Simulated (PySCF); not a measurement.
Ga(H)2(F)(NH3) (FGaH₅N), SMILES N.[F][GaH2] (of its parts, which are bonded in the computed structure), neutral, multiplicity 1.

The structure is a stationary point at PBE0-D3(BJ)/def2-SVP.

Level of theory: TDDFT-PBE0/def2-SVPD in PySCF.

Vertical excitations. Gas-phase values at a fixed geometry. State labels are in the subgroup Cs.

Computed excitation energies, oscillator strengths and character:
| state | symmetry | energy (eV) | λ (nm) | f | main pairs |
|---|---|---|---|---|---|
| S1 | A" | 6.42 | 193 | 0.012 | HOMO→LUMO 97 % |
| S2 | A" | 7.17 | 173 | 0.006 | HOMO→LUMO+1 95 % |
| S3 | A' | 7.75 | 160 | 0.144 | HOMO−1→LUMO 98 % |
| S4 | A" | 7.79 | 159 | 0.057 | HOMO→LUMO+2 94 % |
| S5 | A" | 8.30 | 149 | 0.328 | HOMO→LUMO+3 91 % |
| S6 | A' | 8.42 | 147 | 0.011 | HOMO−2→LUMO 78 % |
| S7 | A' | 8.49 | 146 | 0.002 | HOMO→LUMO+4 82 % |
| S8 | A" | 8.57 | 145 | 0.002 | HOMO−3→LUMO 95 % |
| S9 | A' | 8.61 | 144 | 0.052 | HOMO−1→LUMO+1 67 %, HOMO−2→LUMO 12 % |
| S10 | A" | 9.00 | 138 | 0.001 | HOMO→LUMO+5 92 % |
| T1 | A" | 6.17 | 201 | 0 | HOMO→LUMO 82 %, HOMO→LUMO+1 13 % |
| T2 | A" | 6.82 | 182 | 0 | HOMO→LUMO+1 79 %, HOMO→LUMO 13 % |
| T3 | A" | 7.05 | 176 | 0 | HOMO→LUMO+3 66 %, HOMO→LUMO+2 19 % |
| T4 | A' | 7.29 | 170 | 0 | HOMO−1→LUMO 86 % |
Triplets are in the Tamm–Dancoff approximation, which puts them higher than full response would, so one can lie above its singlet here.
